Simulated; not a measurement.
Start from `BN=CO` and change one atom or group to get `BN=CF`.

PBE0-D4/def2-TZVP geometries, multiplicity 1. Each molecule was computed in one conformer, which needn't be the lowest.

```
                                        property  `BN=CO`
             HOMO–LUMO gap (PBE/def2-TZVPP) / eV     5.42
           HOMO–LUMO gap (B3LYP/def2-TZVPP) / eV     7.23
               HOMO energy (PBE/def2-TZVPP) / eV    -6.54
size of the dipole moment (B3LYP/def2-TZVPP) / D     1.28
           LUMO energy (ωB97M-V/def2-TZVPP) / eV     1.65
           HOMO energy (ωB97M-V/def2-TZVPP) / eV   -10.05
```

Problem. Give the same properties after the change, and the shifts. (Estimate.)

Solution. The calculation gave: 
| property | `BN=CF` | shift |
| --- | --- | --- |
| HOMO–LUMO gap (PBE/def2-TZVPP) / eV | 5.67 | 0.25 |
| HOMO–LUMO gap (B3LYP/def2-TZVPP) / eV | 7.60 | 0.37 |
| HOMO energy (PBE/def2-TZVPP) / eV | -7.29 | -0.75 |
| size of the dipole moment (B3LYP/def2-TZVPP) / D | 1.55 | 0.27 |
| LUMO energy (ωB97M-V/def2-TZVPP) / eV | 1.35 | -0.30 |
| HOMO energy (ωB97M-V/def2-TZVPP) / eV | -10.83 | -0.78 |

With PBE0 the HOMO falls by 0.79 eV and the LUMO falls by 0.37 eV, so the gap widens by about 0.42 eV. PBE moves the HOMO by -0.75 eV and ωB97M-V by -0.78 eV. The zero-point energy changes by -33.8 kJ/mol with -3 modes. Dipoles are sizes alone; their direction can turn.

B3LYP here is the variant with VWN-RPA as its local correlation; programs differ in this.

Positive LUMOs are unbound, so they and the gaps depend on the basis.

Wall-clock times of runs on species here (7 to 8 atoms): PBE0-D4/def2-TZVPP single point (2 runs), 1.9 to 3.5 s each; B97M-V/def2-TZVPP single point (2 runs), 7 to 11 s each; wB97M-V/def2-TZVPP single point (2 runs), 7.5 to 14 s each; PBE0-D4/def2-TZVP relaxation (2 runs), 20 to 36 s each; PBE0-D4/def2-TZVP vibrational analysis (2 runs), 62 s to 2 min each. They ran on 2 threads of Arm Neoverse N1 or Arm Neoverse V1. The hosts were shared, and the program was a development build.
